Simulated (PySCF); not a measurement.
# Bond curve of AtC

Set-up: PySCF, scalar-relativistic core potentials, basis sets At cc-pVTZ-PP with ECP60, C cc-pVTZ. Energies in eV from At + C in their ground configurations at the same level. State: ²Π (doublet), unpaired electrons π ↑.

All columns are PBE0. A positive dipole means At(−)C(+).

```csv
R (Å),E (eV),μ (D),Mulliken charge on At (basis-dependent),HOMO (eV),LUMO (eV),Mayer bond order,⟨S²⟩
1.838,-1.732,-2.94,0.31,-5.54,-2.93,1.97,0.76
1.923,-2.315,-2.65,0.30,-5.77,-3.12,1.86,0.76
2.009,-2.629,-2.33,0.27,-6.01,-3.32,1.77,0.76
2.073,-2.737,-2.09,0.24,-6.18,-3.46,1.70,0.76
2.137,-2.763,-1.84,0.22,-6.34,-3.60,1.65,0.76
2.201,-2.728,-1.59,0.19,-6.50,-3.74,1.60,0.76
2.287,-2.612,-1.26,0.14,-6.69,-3.93,1.54,0.76
2.393,-2.391,-0.85,0.09,-6.89,-4.15,1.47,0.77
2.522,-2.064,-0.39,0.04,-7.06,-4.40,1.40,0.78
2.693,-1.592,0.15,-0.02,-7.17,-4.72,1.30,0.82
```

A fit through these points gives, at Re = 2.130 Å, μ = -1.87 D and dμ/dR = 3.91 D/Å; the reduced mass is 11.35 u.

**Question.** How strong is the fundamental in the double-harmonic approximation, I = 42.26·(dμ/dR)²/μred km/mol?

**Answer.** I = 42.26·(3.91)²/11.35 = 56.9 km/mol at PBE0.

These are scalar-relativistic numbers at best; spin–orbit coupling would shift them, the dissociation energy most. The state was picked by a PBE0 search and need not be the measured ground state.
